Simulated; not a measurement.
Reactions of `S[SiH2][SnH3]`.

Program: an electronic-structure code. Geometries: PBE0-D4/def2-TZVP. ΔE: electronic, gas phase. CCSD(T)/CBS is the MP2 limit (def2-TZVPP, def2-QZVPP) plus CCSD(T) − MP2 in def2-TZVPP, frozen cores. This one scheme is used for every species. Functionals use def2-TZVPP. B3LYP here is the variant with VWN-RPA as its local correlation; programs differ in this. Open shells (•) are unrestricted, without spin–orbit coupling. Elements past krypton have def2 core potentials. For Br, Se, Sn outer-core shells are correlated without core-valence functions, which leaves a few kJ/mol of doubt a bond. Scalar relativity is left out up to krypton. One conformer a species, not always the lowest.

| reaction | CCSD(T)/CBS(def2) (kcal/mol) |
| --- | --- |
| `S[SiH2][SnH3]` + H₂Se → `S[SiH2][SeH]` + `[SnH4]` | -8.2 |
| `S[SiH2][SnH3]` + `BNC` → `BN(C)[SiH2]S` + `[SnH4]` | ? |
| `S[SiH2][SnH3]` + `C=S` → `S=C[SiH2][SnH3]` + H₂S | 12.6 |
| `S[SiH2][SnH3]` + H₂O → `O[SiH2]S` + `[SnH4]` | ? |
| `S[SiH2][SnH3]` + HBr → `[Br][SnH3]` + `[SiH3]S` | -18.6 |
| `S[SiH2][SnH3]` + `C[SeH]` → `C[Se][SiH2]S` + `[SnH4]` | -10.0 |
| `S[SiH2][SnH3]` → `[SiH]S` + `[SnH4]` | 46.0 |
| `S[SiH2][SnH3]` → `[SiH2]S`• + `[SnH3]`• | ? |
| `S[SiH2][SnH3]` + H–F → `[F][SnH3]` + `[SiH3]S` | -5.2 |
| `S[SiH2][SnH3]` + CH₄ → `[CH3][SnH3]` + `[SiH3]S` | 12.0 |

Q: Fill in the missing values. (An estimate is asked.)

A: The calculation gave: `S[SiH2][SnH3]` + `BNC` → `BN(C)[SiH2]S` + `[SnH4]`: -2.0 kcal/mol; `S[SiH2][SnH3]` + H₂O → `O[SiH2]S` + `[SnH4]`: -16.0 kcal/mol; `S[SiH2][SnH3]` → `[SiH2]S`• + `[SnH3]`•: +70.0 kcal/mol.

Largest T1 diagnostic: 0.016, for `[SiH]S`.

Wall times of runs on species here (2 to 13 atoms): PBE0-D4/def2-TZVPP single point (23 runs), 0.15 to 4.7 s each; PBE0-D4/def2-TZVP vibrational analysis (20 runs), 0.8 s to 2.7 min each. They ran on 2 to 4 threads of various AMD EPYC and Arm Neoverse processors (where recorded). Some hosts were shared with other jobs. The program was a development build.
